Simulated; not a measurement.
No11+, configuration [Xe] 4f14 5d9 5f7 6s2 6p5 (not the ground configuration).

All-electron calculation, scalar-relativistic Kohn-Sham, r2SCAN, spin-polarised, spherical densities, finite nucleus; open shells are filled with parallel spins first (spin-orbit coupling, left out, can overturn this in heavy ions); meta-GGA in the generalised Kohn-Sham scheme; Fermi nuclear charge, rms radius 5.9 fm (estimated from 0.836 A^(1/3) + 0.57 fm). Program: a radial shooting solver on a logarithmic mesh with Libxc functionals.

Energy parts (hartree):
part                       energy
total                 -36505.7335
kinetic                45129.7300
electron-nucleus      -93737.1095
Hartree                12664.5722
exchange-correlation    -562.9262

Orbitals (lengths in bohr, moments of r in powers of bohr; <r^-3> diverges for s and p1/2):
\begin{tabular}{lrrrr}
orbital & occ. & eigenvalue (hartree) & <r^4> & <r^-3> \\ \hline
1s up & 1 & -5523.944 & 1.106e-07 & - \\
1s down & 1 & -5523.939 & 1.106e-07 & - \\
2s up & 1 & -1084.257 & 0.00001432 & - \\
2s down & 1 & -1084.239 & 0.00001432 & - \\
2p up & 3 & -864.6372 & 0.00001475 & 74760 \\
2p down & 3 & -864.6188 & 0.00001475 & 74760 \\
3s up & 1 & -289.0664 & 0.0005031 & - \\
3s down & 1 & -288.9789 & 0.0005028 & - \\
3p up & 3 & -229.3343 & 0.0006588 & 18940 \\
3p down & 3 & -229.2389 & 0.0006585 & 18940 \\
3d up & 5 & -185.4994 & 0.0005189 & 1884 \\
3d down & 5 & -185.4178 & 0.0005185 & 1885 \\
4s up & 1 & -83.98801 & 0.009629 & - \\
4s down & 1 & -83.93659 & 0.009643 & - \\
4p up & 3 & -64.49357 & 0.01421 & 5273 \\
4p down & 3 & -64.46117 & 0.01420 & 5263 \\
4d up & 5 & -47.70228 & 0.01742 & 488.5 \\
4d down & 5 & -47.65844 & 0.01736 & 487.8 \\
4f up & 7 & -30.99915 & 0.01724 & 113.1 \\
4f down & 7 & -30.91521 & 0.01712 & 113.0 \\
5s up & 1 & -25.54593 & 0.1517 & - \\
5s down & 1 & -25.26294 & 0.1491 & - \\
5p up & 3 & -19.22823 & 0.2502 & 1398 \\
5p down & 3 & -18.86941 & 0.2474 & 1422 \\
5d up & 5 & -13.26995 & 0.4261 & 114.9 \\
5d down & 4 & -12.87886 & 0.4283 & 116.2 \\
6s up & 1 & -9.18195 & 2.229 & - \\
6s down & 1 & -8.91569 & 2.357 & - \\
5f up & 7 & -7.56428 & 0.9974 & 19.42 \\
6p up & 3 & -7.20530 & 3.966 & 360.4 \\
5f down & 0 & -7.18945 & 1.064 & 19.25 \\
6p down & 2 & -7.01039 & 4.201 & 341.8 \\
\end{tabular}

The highest occupied level is 6p down at -190.76 eV. The configuration is held as typed, so some empty levels lie below it. The density falls to 0.001 e/bohr^3 at r = 2.51 bohr. The spin density at the nucleus is -73.7 e/bohr^3 (1s -8.8, 2s -22.4, 3s -90.7, 4s 167.6, 5s -381.9, 6s 262.5). Spin moment in Bohr magnetons: 9. The electron density at the nucleus is 1.636e+07 e/bohr^3 (large components only). Summed over all electrons, <r^2> = 28.45 bohr^2, which gives a Langevin (diamagnetic) susceptibility term of -22.5 x 10^-6 cm^3/mol.

Run time: the calculation behind this took 0.27 s (wall time) on one thread (processor not recorded).
